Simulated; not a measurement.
`C=[CH][Al]([F])[F]` + CH₃NH₂ → `C[NH][Al]([F])[F]` + `C=C` at 400 K and 1 bar (ligand exchange at the Al–C bond).

Program: an electronic-structure code. Geometries: PBE0-D4/def2-TZVP. ΔE: electronic, gas phase. CCSD(T)/CBS is the MP2 limit (def2-TZVPP, def2-QZVPP) plus CCSD(T) − MP2 in def2-TZVPP, frozen cores. This one scheme is used for every species. One conformer a species, not always the lowest.

| species | CCSD(T)/CBS energy (Eh) | H − E (kJ/mol) | S (J/(mol·K)) |
| --- | --- | --- | --- |
| `C=[CH][Al]([F])[F]` | -519.65388 | 153.4 | 362.8 |
| CH₃NH₂ | -95.75281 | 185.4 | 256.0 |
| `C[NH][Al]([F])[F]` | -536.95512 | 188.1 | 370.5 |
| `C=C` | -78.48111 | 149.4 | 232.7 |

H − E and S are ideal-gas, rigid-rotor, harmonic terms from PBE0-D4/def2-TZVP, for one conformer and one mirror image of each species. 1 Eh = 2625.50 kJ/mol, R = 8.31446 J/(mol·K).

**Question.** By hand: ΔE, ΔH, ΔS and ΔG.

**Answer.** ΔE = (-536.95512) + (-78.48111) − (-519.65388) − (-95.75281) = -0.02954 Eh = -77.6 kJ/mol. Δ(H − E) = 188.1 + 149.4 − 153.4 − 185.4 = -1.3, so ΔH = -78.9 kJ/mol. ΔS = 370.5 + 232.7 − 362.8 − 256.0 = -15.6 J/(mol·K). ΔG = -78.9 − 400 × (-15.6)/1000 = -72.7 kJ/mol.

**Question.** By hand: the equilibrium constant, and the temperature at which ΔG would vanish if ΔH and ΔS stayed fixed.

**Answer.** log₁₀ K = −ΔG/(RT ln 10) = 9.5. ΔG = 0 at ΔH/ΔS = 5058 K, far beyond where these terms or the molecules hold.

ΔH outweighs TΔS. A doubt of 5 kJ/mol in ΔE shifts log₁₀ K by 0.7 here. Other conformers and mirror images would add mixing entropy, several J/(mol·K) or more a flexible species. These are equilibria of isolated gas molecules and say nothing of rates. Largest T1 diagnostic: 0.013 (customary marks: 0.02 for closed shells, 0.045 for open ones).

Wall-clock times of runs on species here (6 to 9 atoms): PBE0-D4/def2-TZVPP single point (4 runs), 0.5 to 5 s each on 2 threads; MP2/def2-QZVPP single point (2 runs), 4.9 to 20 s each on 2 threads; CCSD(T)/def2-QZVPP single point (2 runs), 7 to 18 s each on one NVIDIA H100 GPU, with 2 threads; PBE0-D4/def2-TZVP vibrational analysis (4 runs), 12 s to 3.8 min each on 2 threads. The processor was AMD EPYC 7R13 (where recorded). Some hosts and some GPUs were shared with other jobs. The program was a development build.
